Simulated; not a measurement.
`C[O][Mo](=[S])(=[S])[Cl]` + H–F → `[F][Mo](=[S])(=[S])[Cl]` + CH₃OH at 600 K and 1 bar (ligand exchange at a Mo–O bond).

Gas-phase electronic energies from the program, PBE0-D4/def2-TZVP geometries. CCSD(T)/CBS adds triple-zeta CCSD(T) − MP2 to the extrapolated MP2 energy (def2 sets, frozen cores). This one scheme is used for every species. def2 core potentials past Kr. For Mo outer-core shells are correlated without core-valence functions, which leaves a few kJ/mol of doubt a bond. Each species was taken in one conformer, which may not be the lowest.

| species | CCSD(T)/CBS energy (Eh) | H − E (kJ/mol) | S (J/(mol·K)) |
| --- | --- | --- | --- |
| `C[O][Mo](=[S])(=[S])[Cl]` | -1438.65277 | 190.4 | 504.7 |
| H–F | -100.39570 | 42.3 | 194.0 |
| `[F][Mo](=[S])(=[S])[Cl]` | -1423.42718 | 68.5 | 422.9 |
| CH₃OH | -115.61712 | 163.6 | 277.3 |

H − E and S are ideal-gas, rigid-rotor, harmonic terms from PBE0-D4/def2-TZVP, for one conformer and one mirror image of each species. 1 Eh = 2625.50 kJ/mol, R = 8.31446 J/(mol·K).

**Question.** By hand: ΔE, ΔH, ΔS and ΔG.

**Answer.** ΔE = (-1423.42718) + (-115.61712) − (-1438.65277) − (-100.39570) = 0.00417 Eh = 10.9 kJ/mol. Δ(H − E) = 68.5 + 163.6 − 190.4 − 42.3 = -0.6, so ΔH = 10.3 kJ/mol. ΔS = 422.9 + 277.3 − 504.7 − 194.0 = 1.5 J/(mol·K). ΔG = 10.3 − 600 × (1.5)/1000 = 9.4 kJ/mol.

**Question.** By hand: the equilibrium constant, and the temperature at which ΔG would vanish if ΔH and ΔS stayed fixed.

**Answer.** log₁₀ K = −ΔG/(RT ln 10) = -0.8. ΔG = 0 at ΔH/ΔS = 6867 K, far beyond where these terms or the molecules hold.

The number of gas molecules stays the same, so ΔS is small and ΔH decides. A doubt of 5 kJ/mol in ΔE shifts log₁₀ K by 0.4 here. Other conformers and mirror images would add mixing entropy, several J/(mol·K) or more a flexible species. Modes under 60 cm⁻¹, often nearly free rotors, make the harmonic entropy too high. These are equilibria of isolated gas molecules and say nothing of rates. Largest T1 diagnostic: 0.024 (customary marks: 0.02 for closed shells, 0.045 for open ones).

Wall-clock times of runs on species here (2 to 9 atoms): PBE0-D4/def2-TZVP relaxation (4 runs), 0.76 to 91 s each; PBE0-D4/def2-TZVP vibrational analysis (4 runs), 1.2 s to 1.8 min each. They ran on 2 to 4 threads of AMD EPYC 9R45 or Intel Xeon Platinum 8488C (where recorded). Some hosts were shared, so the times are rough. The program was a development build.
